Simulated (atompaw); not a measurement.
What one change does to a pseudopotential (polonium, PAW (atompaw))

| Quantity | Value |
| --- | --- |
| Element | polonium |
| Generator | atompaw 4.2.0.5 |
| Type | PAW |
| Functional | PBE |
| Relativity | scalar-relativistic |
| Frozen core | [Kr] 4d10 4f14 |
| Valence charge | 24 |
| Reference configuration | 5s2 5p6 5d10 6s2 6p3 (charge +1) |
| Partial waves | 5s (bound): rc 1.35 bohr; 6s (bound): rc 1.35 bohr; 5p (bound): rc 1.35 bohr; 6p (bound): rc 1.35 bohr; 5d (bound): rc 1.35 bohr; 5d channel at 0.2 Ry: rc 1.30 bohr |
| Local potential | bessel scheme, radius 1.30 bohr |
| Core correction | smooth core density matched at 1.25 bohr |
| Augmentation charge | besselshape compensation charge, radius 1.05 bohr; PAW radius 1.35 bohr; waves and projectors: custom rrkj gramschmidtortho |

Change: core [Xe] 4f14 5d10, valence charge 6; reference 6s2 6p4; waves now 6s (bound): rc 1.70 bohr; 6s channel at 2 Ry: rc 1.70 bohr; 6p (bound): rc 2.20 bohr; 6p channel at 4.05 Ry: rc 2.20 bohr; local potential bessel scheme, radius 1.50 bohr; core correction smooth core density matched at 1.55 bohr; augmentation besselshape compensation charge, radius 1.90 bohr; PAW radius 2.20 bohr; waves and projectors: custom rrkj gramschmidtortho.

Cutoffs: the cutoffs (Ry, on a coarse ladder) from which the occupation-weighted sum of valence levels, in a spherical-Bessel basis at the reference potential, stays within 10 and 1 mRy of its value at 400 Ry; they do not see the model core or the augmentation charge, which bear on the density cutoff.

Problem. What does the change do?

Solution. The potential gets softer (90 Ry and 160 Ry → 15 Ry and 30 Ry); a bound ghost appears in d, which as a rule spoils a file. The shells moved into the core no longer need plane waves of their own. Several settings change at once here, so the effects cannot be laid on one of them.

```csv
quantity,base,changed
"cutoff, loose",90 Ry,15 Ry
"cutoff, tight",160 Ry,30 Ry
bound ghosts,none,d
lowest overlap eigenvalue by channel,"s 0.11, p 0.14, d 0.39","s 0.58, p 0.58"
```

 A true bound ghost makes a file unfit for plane-wave use even where its test errors are small: the radial tests pick states by their node count and pass the ghost by. The cutoffs see the waves, projectors and local potential, not the compensation charge or the core.

Time and hardware: of two timed runs behind this, the shorter needed 7 s of wall time and the longer 11 s, on one thread (processor not recorded).
